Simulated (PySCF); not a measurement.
Predicted microwave data (PBE0-D3(BJ)/def2-SVP geometry optimisation, gas phase in PySCF 2.14.0) for one isomer of C5H9BO2:

| Quantity | Value |
| --- | --- |
| Rotational constants | A = 3778, B = 1520, C = 1426 MHz |
| Dipole components | \|μa\| = 0.30 D, \|μb\| = 1.38 D, \|μc\| = 0.63 D |
| Inertial defect | -111.87 u·Å² |
| κ | -0.92 |

Problem. Which candidate fits, each taken in the one conformer that was computed?
A. `[CH2:1]=[C:2]([CH3:3])[C:4](=[CH2:5])[B:6]([OH:7])[OH:8]` with C1–C2–C4–C5 179°, C4–B6–O7–H 178°, C4–B6–O8–H 6°
B. `[CH2:1]=[CH:2][CH2:3]/[CH:4]=[CH:5]/[B:6]([OH:7])[OH:8]` with C1–C2–C3–C4 -120°, C2–C3–C4–C5 123°, C5–B6–O7–H 0°, C5–B6–O8–H 178°
C. `[CH2:1]1[CH2:2][O:3][B:4]([CH:5]2[CH2:6][CH2:7]2)[O:8]1` with O3–B4–C5–C6 -37°
D. `[OH:1][B:2]([OH:3])[C@@:4]12[CH2:5][CH2:6][C@@H:7]1[CH2:8]2` with H–O1–B2–O3 -2°, O1–B2–O3–H -1°, O1–B2–C4–C5 -172°
E. `[OH:1][B:2]([OH:3])[C@@H:4]1[CH2:5][C@@H:6]2[CH2:7][C@H:8]12` with H–O1–B2–O3 0°, O1–B2–O3–H 179°, O1–B2–C4–C5 3°

Solution. E. It is OB(O)[C@@H]1C[C@@H]2C[C@@H]21, a near-prolate asymmetric top, point group C1. The candidates at the same level (rigid rotor, commonest isotopes):

```
                       SMILES  A (MHz)  B (MHz)  C (MHz)  μa (D)  μb (D)  μc (D)  Δ (u·Å²)  point group                        rotor
OB(O)[C@@H]1C[C@@H]2C[C@@H]21     3778     1520     1426    0.30    1.38    0.63   -111.87           C1  near-prolate asymmetric top
      OB(O)[C@@]12CC[C@@H]1C2     3706     1622     1287    2.54    0.07    0.75    -55.21           C1               asymmetric top
               C1COB(C2CC2)O1     5271     1337     1181    1.50    0.52    0.00    -45.98      near Cs  near-prolate asymmetric top
               C=CC/C=C/B(O)O     5189    744.4    709.1    0.09    1.04    0.25    -63.64           C1  near-prolate asymmetric top
             C=C(C)C(=C)B(O)O     3241     1485     1092    0.21    1.04    0.71    -33.70           C1               asymmetric top
```

`C=CC/C=C/B(O)O` has B 51 % too low; `C1COB(C2CC2)O1` has A 40 % too high; `OB(O)[C@@]12CC[C@@H]1C2` has C 10 % too low; `C=C(C)C(=C)B(O)O` has C 23 % too low. No structure here is proved a minimum.

Timing: 5 timed runs behind this (PBE0-D3(BJ)/def2-SVP geometry optimisation; inputs of 17 atoms) needed 66 s to 3.4 min of wall time each (median 2.4 min), on one thread of various Arm Neoverse processors. The hosts were shared, so the times are rough.
